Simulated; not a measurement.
`C/C=[CH]\[GaH2]` + `[OH][Mo](=[S])(=[S])[Cl]` → `C[O][Mo](=[S])(=[S])[Cl]` + `C=[CH][GaH2]`  (substitution at a C–C bond)

Gas-phase electronic energies from the program, PBE0-D4/def2-TZVP geometries. CCSD(T)/CBS adds triple-zeta CCSD(T) − MP2 to the extrapolated MP2 energy (def2 sets, frozen cores). Elements past krypton have def2 core potentials. For Ga, Mo outer-core shells are correlated without core-valence functions, which leaves a few kJ/mol of doubt a bond. Scalar relativity is left out up to krypton. Each species was taken in one conformer, which may not be the lowest.

```tsv
species	CCSD/CBS(def2) energy (Eh)
`C/C=[CH]\[GaH2]`	-2042.23793
`[OH][Mo](=[S])(=[S])[Cl]`	-1399.31078
`C[O][Mo](=[S])(=[S])[Cl]`	-1438.54933
`C=[CH][GaH2]`	-2002.98077
```

Problem. Work out ΔE.

Solution. ΔE = (-1438.54933) + (-2002.98077) − (-2042.23793) − (-1399.31078) = 0.01861 Eh = +11.7 kcal/mol. CCSD(T)/CBS gives +11.4 kcal/mol.

Largest T1 diagnostic among the species: 0.024, so the coupled-cluster value is less sure than usual.

In def2-TZVPP, CCSD(T) changes the Hartree–Fock value by +1.7 kcal/mol (the triples alone add −0.3 kcal/mol) and MP2 changes it by +2.2 kcal/mol. Leaving LDA and LC-ωPBE aside and taking each functional with its dispersion term where it has one, the values, not all of them listed here, spread over 2.5 kcal/mol, from BLYP-D4 to PBE0-D4. LDA lies +1.5 kcal/mol from PBE without D4. At CCSD(T), def2-SVP lies −3.7 kcal/mol from the extrapolated value and def2-TZVPP −0.7 kcal/mol.

Wall-clock times of runs on species here (6 to 11 atoms): BLYP-D4/def2-TZVPP single point (4 runs), 1.1 to 1.9 s each; PBE0-D4/def2-TZVPP single point (4 runs), 1.4 to 3.6 s each; PBE0-D4/def2-TZVP relaxation (4 runs), 13 to 91 s each; CCSD(T)/def2-TZVPP single point (4 runs), 27 s to 3.4 min each. They ran on 4 threads of various AMD EPYC, Arm Neoverse and Intel Xeon processors. The hosts were shared with other jobs. The program was a development build.
